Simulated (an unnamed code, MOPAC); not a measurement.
Molecule: CF2I (charge 0, doublet). SMILES: F[C](F)I
Geometry: optimised at B3LYP-D3(BJ)/def2-TZVP (unnamed code).

Wanted: vertical electron affinity to the singlet, in eV. Conventions: no dispersion term unless named; open shells spin-unrestricted; each state is the SCF solution reached for its charge and spin; spin-orbit terms left out; STO-3G and 3-21G all-electron and non-relativistic; def2 sets with scalar-relativistic core potentials past Kr. Ab initio and DFT rows: single points at B3LYP-D3(BJ) geometries (unnamed code). Semi-empirical rows: differences of heats of formation at the shared geometry for vertical values. Sets without +, aug- or the D of def2-TZVPD hold no diffuse functions, which anions need.

```csv
species,coefficient,"E at B3LYP/STO-3G (unnamed code), Eh","E at PBE/def2-TZVPD (unnamed code), Eh","heat of formation at PM6 (MOPAC), kcal/mol"
"charge -1, singlet",-1,-7087.02894,-535.33396,-117.29
"charge 0, doublet",+1,-7087.19103,-535.29713,-58.87
```

 1 Eh = 27.2114 eV and 1 eV = 23.0605 kcal/mol.

**Question.** Work the quantity out at each level.

**Answer.** 
- B3LYP/STO-3G: the sum of coefficient times E is -0.16209 Eh, or -4.411 eV. Result: -4.41 eV.
- PBE/def2-TZVPD: the sum of coefficient times E is 0.03683 Eh, or 1.002 eV. Result: 1.00 eV.
- PM6: the sum of coefficient times heat of formation is 58.42 kcal/mol, or 2.53 eV.
